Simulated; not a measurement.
Valence configurations of Lr II (all share [Rn]). Method: scalar-relativistic Kohn-Sham, r2SCAN, spin-polarised, spherical densities, finite nucleus; open shells are filled with parallel spins first (spin-orbit coupling, left out, can overturn this in heavy ions); meta-GGA in the generalised Kohn-Sham scheme; Fermi nuclear charge, rms radius 5.95 fm (estimated from 0.836 A^(1/3) + 0.57 fm); computed with a radial shooting solver on a logarithmic mesh with Libxc functionals. Energies are relative to 5f14 7s2; eigenvalues in eV for spin up.

| valence | E (eV) | moment (Bohr magnetons) | e(5f) | e(6d) | e(7p) | e(7s) |
|---|---|---|---|---|---|---|
| 5f14 7s2 | 0.000 | 0 | -20.162 | - | - | -11.528 |
| 5f14 6d1 7s1 | 2.660 | 2 | -18.815 | -7.757 | - | -11.671 |
| 5f14 6d2 | 6.389 | 2 | -17.701 | -7.110 | - | - |
| 5f13 6d1 7s2 | 13.813 | 2 | -26.028 | -9.818 | - | -12.702 |
| 5f13 6d2 7s1 | 15.087 | 4 | -24.366 | -9.398 | - | -12.713 |
| 5f12 6d3 7s1 | 30.434 | 6 | -29.891 | -10.907 | - | -13.528 |
| 5f12 6d2 7s2 | 30.555 | 4 | -31.776 | -11.559 | - | -13.662 |
| 5f11 6d3 7s1 7p1 | 54.844 | 8 | -39.139 | -14.745 | -8.220 | -16.061 |
| 5f10 6d4 7s1 7p1 | 77.402 | 10 | -44.879 | -16.264 | -8.390 | -16.707 |
| 5f9.5 6d4 7s1.5 7p1 | 92.266 | 10 | -48.980 | -17.578 | -8.624 | -17.255 |

NIST lists [Rn] 5f14 7s2 as the ground configuration; this level of theory agrees among the configurations tried. The energies are those of spherical high-spin densities, not of single terms.

Run times: 10 timed runs behind this took 0.45 to 0.5 s of wall time each (median 0.48 s), on one thread (processor not recorded).
